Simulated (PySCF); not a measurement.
Ionisation energy along the 4-electron series

Calculated with PySCF 2.14 and a two-component X2C-1e Hamiltonian (Gaussian nucleus, no Breit or QED terms), each ion in its own even-tempered basis scaled to its charge; GMP2 freezes nothing and drops the highest virtual spinors. Values in eV. NIST values: (m) measured, (s) semi-empirical, (t) theoretical.

| ion | configuration | GMP2 (spin-free) | GHF (screened spin-orbit) | GMP2 (screened spin-orbit) | NIST |
| --- | --- | --- | --- | --- | --- |
| Ac⁸⁵⁺ | [He] 2s2 | 29911.8 | 29907.9 | 29914.7 | 29850 ± 220 (t) |
| Th⁸⁶⁺ | [He] 2s2 | 30736.7 | 30732.8 | 30739.6 | 30680 ± 240 (t) |
| Pa⁸⁷⁺ | [He] 2s2 | 31579.4 | 31575.6 | 31582.4 | 31520 ± 250 (t) |

Between Z = 89 and Z = 91 the GMP2 (screened spin-orbit) value grows as Z to the power 2.44.
